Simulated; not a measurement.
The promethium ion Pm4+, 57 electrons, occupied as [Xe] 4f3. Calculated with a radial shooting solver on a logarithmic mesh with Libxc functionals: scalar-relativistic Kohn-Sham, PBEsol, spin-polarised, spherical densities, point nucleus; open shells are filled with parallel spins first (spin-orbit coupling, left out, can overturn this in heavy ions).

Normalised radial functions P(r) = r R(r), r in bohr:

```
   r/bohr * 4d up (the largest magnitude, 1.35, reaches the edge; | marks zero)
 0.003425                             *
 0.004568                             *
 0.006044                             *
 0.008062                             *
  0.01075                             *
  0.01423                             *
  0.01898                             *
  0.02511                             |*
  0.03349                             | *
  0.04466                             |  *
  0.05909                             |    *
  0.07882                             |        *
   0.1051                             |            *
   0.1391                             |              *
   0.1855                             |             *
   0.2455                             |      *
   0.3274                      *      |
   0.4366        *                    |
   0.5777  *                          |
   0.7706      *                      |
     1.02               *             |
     1.36                       *     |
    1.814                           * |
      2.4                             *
    3.201                             *
    4.269                             *
    5.648                             *
```

4d up: eigenvalue -175.28 eV, 1 radial node at r = 0.286 bohr, <r> = 0.680 bohr, 90 % of the charge inside 1.02 bohr.

Time and hardware: the calculation behind this needed 0.38 s (wall time) on one thread (processor not recorded).
